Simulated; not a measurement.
The numbers below are computed, except where a source is named.
All-electron atom: Sn in [Kr] 4d10 5s2 5p2.

Code: a radial shooting solver on a logarithmic mesh with Libxc functionals. Model: Dirac Kohn-Sham, PBE, spin-unpolarised, spherical densities, finite nucleus; open shells fill j = l - 1/2 first; Fermi nuclear charge, rms radius 4.6519 fm.

Energy parts (Ry):
| part | energy |
|---|---|
| total | -12357.72309 |
| kinetic | 13011.69422 |
| electron-nucleus | -29998.36006 |
| Hartree | 4959.40750 |
| exchange-correlation | -330.46475 |

Orbitals (lengths in bohr, moments of r in powers of bohr; r(max) is where P^2 peaks):
orbital  occ.  eigenvalue (Ry)     <r^2>   r(max)
1s1/2       2        -2130.943  0.001143  0.01877
2s1/2       2        -321.5826   0.01851   0.1062
2p1/2       2        -300.3882   0.01376  0.08180
2p3/2       4        -283.4369   0.01507  0.08632
3s1/2       2        -62.04027    0.1316   0.3077
3p1/2       2        -53.42977    0.1265   0.2941
3p3/2       4        -50.33440    0.1350   0.3044
3d3/2       4        -35.11696    0.1160   0.2494
3d5/2       6        -34.47805    0.1186   0.2523
4s1/2       2         -9.81044    0.7586   0.7460
4p1/2       2         -6.94827    0.8568   0.7720
4p3/2       4         -6.39205    0.9168   0.7966
4d3/2       4         -1.91929     1.418   0.8816
4d5/2       6         -1.84282     1.458   0.8912
5s1/2       2         -0.75855     6.619    2.018
5p1/2       2         -0.28156     11.81    2.493
5p3/2       0         -0.24958     13.06    2.610

The highest occupied level is 5p1/2 at -3.831 eV. For comparison, the ionisation energy in NIST's Atomic Spectra Database is 7.344 eV (measured). In exact Kohn-Sham theory the highest level is minus the ionisation energy, but local and semilocal functionals leave it too shallow, through self-interaction and a potential that decays too fast; potentials with the right tail come closer. Summed over all electrons, <r^2> = 60.53 bohr^2, which gives a Langevin (diamagnetic) susceptibility term of -47.9 x 10^-6 cm^3/mol.

Beside tabulated values, note that spin-unpolarised runs miss the spin-polarisation part of the exchange energy of open shells.

Run time: the calculation behind this took 0.14 s of wall time on one thread (processor not recorded).
